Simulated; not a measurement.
Kinetic energies: the exact non-interacting value of the Kohn-Sham orbitals and orbital-free approximations, as 100 (|E| - |E exact|)/|E exact|, negative where the magnitude is too small. Species: Mg5+ [He] 2s2 2p3; Yb+ [Xe] 4f14 6s1; Am+ [Rn] 5f7 7s1; Am [Rn] 5f7 7s2. Method: non-relativistic Kohn-Sham, LDA (Slater exchange, Perdew-Wang correlation), spin-polarised, spherical densities, point nucleus; computed with a radial shooting solver on a logarithmic mesh with Libxc functionals. Every spin shell is full or empty, so the densities are truly spherical. Functionals are evaluated on that one density, not self-consistently.

functional          Mg5+      Yb+      Am+       Am
exact (hartree)  185.727  13382.6  27682.3  27682.5
Thomas-Fermi       -8.47    -4.89    -4.35    -4.35
von Weizsacker    -26.45   -62.94   -66.61   -66.61
TF + vW           +65.09   +32.16   +29.04   +29.04
TF + vW/9          -0.29    -0.78    -0.64    -0.64
TF + vW/5          +6.24    +2.52    +2.32    +2.32
LC94               +0.08    -0.06    +0.04    +0.04
revAPBEK           +0.70    +0.12    +0.18    +0.18
Perdew 92          -0.28    -0.77    -0.64    -0.64
Thakkar            +0.04    -0.81    -0.81    -0.82
Pearson            -2.69    -0.95    -0.78    -0.78
LKT               +39.98   +16.67   +14.92   +14.92
PG1               +33.58   +13.00   +11.61   +11.61
DePristo-Kress     -0.48    -0.26    -0.19    -0.19
Ernzerhof          +1.01    -0.55    -0.45    -0.45

Run times: 4 timed runs behind this took 0.14 to 0.49 s of wall time each, on one thread (processor not recorded).
